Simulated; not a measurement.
Reactions of H4NO3Ta (`[NH2][Ta](=[O])([OH])[OH]`).

Computed with an electronic-structure code on PBE0-D4/def2-TZVP structures; ΔE is electronic, products minus reactants. CBS: MP2 limit from def2 TZ/QZ plus the TZ coupled-cluster correction, frozen cores. This one scheme is used for every species. Functionals use def2-TZVPP. def2 core potentials past Kr. For Br, In, Mo, Ta outer-core shells are correlated without core-valence functions, which leaves a few kJ/mol of doubt a bond. Scalar relativity is left out up to krypton. One conformer a species, not always the lowest.

| reaction | CCSD(T)/CBS(def2) (kJ/mol) |
| --- | --- |
| `[NH2][Ta](=[O])([OH])[OH]` + H₂O → `[O]=[Ta]([OH])([OH])[OH]` + NH₃ | ? |
| `[NH2][Ta](=[O])([OH])[OH]` + H–F → `[NH2][Ta](=[O])([OH])[F]` + H₂O | -46 |
| `[NH2][Ta](=[O])([OH])[OH]` + HCl → `[O]=[Ta]([OH])([OH])[Cl]` + NH₃ | -59 |
| `[NH2][Ta](=[O])([OH])[OH]` + `[CH3][In]([SH])[Br]` → `[CH3][Ta](=[O])([OH])[OH]` + `[NH2][In]([SH])[Br]` | 66 |
| `[NH2][Ta](=[O])([OH])[OH]` + `FBF` → `[O]=[Ta]([OH])([OH])[F]` + `NBF` | -63 |
| `[NH2][Ta](=[O])([OH])[OH]` + CH₄ → `[CH3][Ta](=[O])([OH])[OH]` + NH₃ | ? |
| `[NH2][Ta](=[O])([OH])[OH]` + `[NH2][Mo](=[O])(=[O])[F]` → `[NH2][Ta]([NH2])(=[O])[OH]` + `[O]=[Mo](=[O])([OH])[F]` | 20 |
| `[NH2][Ta](=[O])([OH])[OH]` + `O[Si]1(F)C=N1` → `[O]=[Ta]([OH])([OH])[OH]` + `N[Si]1(F)C=N1` | ? |
| `[NH2][Ta](=[O])([OH])[OH]` + NH₃ → `[NH2][Ta]([NH2])(=[O])[OH]` + H₂O | 37 |
| `[NH2][Ta](=[O])([OH])[OH]` + H–F → `[O]=[Ta]([OH])([OH])[F]` + NH₃ | -88 |

Fill in the missing values. (Best estimate.)

The calculation gave: `[NH2][Ta](=[O])([OH])[OH]` + H₂O → `[O]=[Ta]([OH])([OH])[OH]` + NH₃: -16.3 kJ/mol; `[NH2][Ta](=[O])([OH])[OH]` + CH₄ → `[CH3][Ta](=[O])([OH])[OH]` + NH₃: +87.7 kJ/mol; `[NH2][Ta](=[O])([OH])[OH]` + `O[Si]1(F)C=N1` → `[O]=[Ta]([OH])([OH])[OH]` + `N[Si]1(F)C=N1`: +14.4 kJ/mol.

Largest T1 diagnostic: 0.025, for `[O]=[Mo](=[O])([OH])[F]`.

Wall times of runs on species here (2 to 10 atoms): PBE0-D4/def2-TZVPP single point (20 runs), 0.15 to 11 s each on 2 to 4 threads; CCSD(T)/def2-TZVPP single point (20 runs), 0.25 s to 8.8 min each on 2 to 4 threads, plus one NVIDIA H100 GPU for one of the runs. They ran on various AMD EPYC and Arm Neoverse processors (where recorded). Some hosts and some GPUs were shared, so the times are rough. The program was a development build.
